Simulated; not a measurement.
`CC([SiH3])BF` + `C#C[SeH]` → `C#C[Se]BF` + `CC[SiH3]` at 298.15 K and 1 bar (ligand exchange at a B–C bond).

Calculated with an electronic-structure code (gas phase, PBE0-D4/def2-TZVP geometries, no zero-point term in ΔE). CBS: MP2 limit from def2 TZ/QZ plus the TZ coupled-cluster correction, frozen cores. For Se outer-core shells are correlated without core-valence functions, which leaves a few kJ/mol of doubt a bond. Scalar relativity is left out up to krypton. One conformer a species, not always the lowest.

| species | CCSD(T)/CBS energy (Eh) | H − E (kJ/mol) | S (J/(mol·K)) |
| --- | --- | --- | --- |
| `CC([SiH3])BF` | -494.64125 | 273.5 | 355.4 |
| `C#C[SeH]` | -2477.92583 | 81.8 | 276.8 |
| `C#C[Se]BF` | -2602.59174 | 110.2 | 331.1 |
| `CC[SiH3]` | -369.99568 | 252.6 | 298.1 |

H − E and S are ideal-gas, rigid-rotor, harmonic terms from PBE0-D4/def2-TZVP, for one conformer and one mirror image of each species. 1 Eh = 2625.50 kJ/mol, R = 8.31446 J/(mol·K).

**Question.** By hand: ΔE, ΔH, ΔS and ΔG.

**Answer.** ΔE = (-2602.59174) + (-369.99568) − (-494.64125) − (-2477.92583) = -0.02034 Eh = -53.4 kJ/mol. Δ(H − E) = 110.2 + 252.6 − 273.5 − 81.8 = 7.5, so ΔH = -45.9 kJ/mol. ΔS = 331.1 + 298.1 − 355.4 − 276.8 = -3.0 J/(mol·K). ΔG = -45.9 − 298.15 × (-3.0)/1000 = -45.0 kJ/mol.

**Question.** By hand: the equilibrium constant, and the temperature at which ΔG would vanish if ΔH and ΔS stayed fixed.

**Answer.** log₁₀ K = −ΔG/(RT ln 10) = 7.9. ΔG = 0 at ΔH/ΔS = 15300 K, far beyond where these terms or the molecules hold.

The number of gas molecules stays the same, so ΔS is small and ΔH decides. A doubt of 5 kJ/mol in ΔE shifts log₁₀ K by 0.9 here. Other conformers and mirror images would add mixing entropy, several J/(mol·K) or more a flexible species. These are equilibria of isolated gas molecules and say nothing of rates. Largest T1 diagnostic: 0.013 (customary marks: 0.02 for closed shells, 0.045 for open ones).

Wall-clock times of runs on species here (5 to 13 atoms): PBE0-D4/def2-TZVP relaxation (4 runs), 9 to 41 s each; PBE0-D4/def2-TZVP vibrational analysis (4 runs), 39 s to 2.8 min each. They ran on 2 to 4 threads of various AMD EPYC and Intel Xeon processors (where recorded). Some hosts were shared with other jobs. The program was a development build.
